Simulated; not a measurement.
# A barrier at the coupled-cluster level

Start structure (AlBSi2H7Cl3O3, singlet), relaxed at PBE0-D4/def2-TZVP:

B1  (1.528, -0.589, 2.040)
Cl2  (3.256, -0.297, 2.350)
Cl3  (1.377, -1.846, 0.343)
Cl4  (0.557, -1.362, 3.306)
H5  (1.466, 1.317, 1.319)
O6  (0.855, 0.577, 1.426)
Al7  (0.096, -0.088, -0.154)
O8  (0.703, 0.871, -1.383)
Si9  (1.012, 1.558, -2.823)
O10  (-1.527, -0.431, 0.029)
Si11  (-2.853, -1.105, 0.688)
H12  (-0.255, 1.887, -3.529)
H13  (1.811, 0.636, -3.672)
H14  (1.785, 2.811, -2.612)
H15  (-3.227, -0.388, 1.935)
H16  (-2.605, -2.535, 1.011)
H17  (-3.980, -1.017, -0.276)
(Å)

The step: AlBSi₂H₇Cl₃O₃ ([SiH3][O][Al]1([O][SiH3])[OH][B]([Cl])([Cl])[Cl]1) → AlBSi₂H₇Cl₃O₃ ([SiH3][O][Al]([ClH])([O][SiH3])[O][B]([Cl])[Cl]); bonds formed: Cl2–H5, Cl2–Al7; dative contacts that become bonds: B1–Cl3, B1–O6; bonds broken: B1–Cl2, Cl3–Al7, H5–O6. Program: an electronic-structure code. Basis: def2-TZVPP and def2-QZVPP. Cores are frozen in the correlated methods. Extrapolation: Hartree–Fock as exp(−7.88 √X), correlation as X^−2.97. Energies below are by CCSD(T) at an estimated basis limit (MP2 extrapolated from triple and quadruple zeta, plus CCSD(T) − MP2 in triple zeta).

**Question.** What are the electronic barrier and the energy of the step, from the start structure to the end structure? (To be estimated.)

**Answer.** By the calculation: Barrier 143.2 kJ/mol; step energy 28.2 kJ/mol (uphill); reverse barrier, their difference, 115.0 kJ/mol. Barrier and step energy count from the start structure, the reverse barrier from the end structure.

The saddle point: One imaginary mode of 1115i cm⁻¹.
```json
{"pair": "B1–Cl3", "start (Å)": "2.12", "saddle (Å)": "1.88", "end (Å)": "1.78"}
{"pair": "B1–O6", "start (Å)": "1.48", "saddle (Å)": "1.40", "end (Å)": "1.32"}
{"pair": "Cl2–H5", "start (Å)": "2.62", "saddle (Å)": "1.48", "end (Å)": "1.29"}
{"pair": "Cl2–Al7", "start (Å)": "4.04", "saddle (Å)": "3.73", "end (Å)": "2.52"}
{"pair": "B1–Cl2", "start (Å)": "1.78", "saddle (Å)": "2.25", "end (Å)": "4.28"}
{"pair": "Cl3–Al7", "start (Å)": "2.23", "saddle (Å)": "2.40", "end (Å)": "3.31"}
{"pair": "H5–O6", "start (Å)": "0.97", "saddle (Å)": "1.32", "end (Å)": "2.34"}
```

Zero-point energy (harmonic, PBE0-D4): ZPE is 220.8 kJ/mol at the start and 204.7 kJ/mol at the saddle, so the barrier goes from 143.2 to 127.1 kJ/mol.

T1 diagnostic: at most 0.013.

The step is the kind of ligand exchange by which a precursor binds to a hydroxyl group, or is hydrolysed, in atomic layer deposition of oxides. Here a small cluster stands in for the surface site.

Labels in which every atom is bracketed show which atoms are joined, not bond orders.

For scale, one of the runs: CCSD(T)/def2-TZVPP, 474 basis functions, launched by `dft run in.yaml --threads 4 --pin off --events-out ev --progress --plain --max-ram 66560MiB --backend cuda --devices 0, --max-vram 37GiB`. The run took 57 s on 4 CPU threads of an AMD EPYC 7R13 and a share of one NVIDIA H100 (shared host), with 1.3 GiB of host memory at its peak.
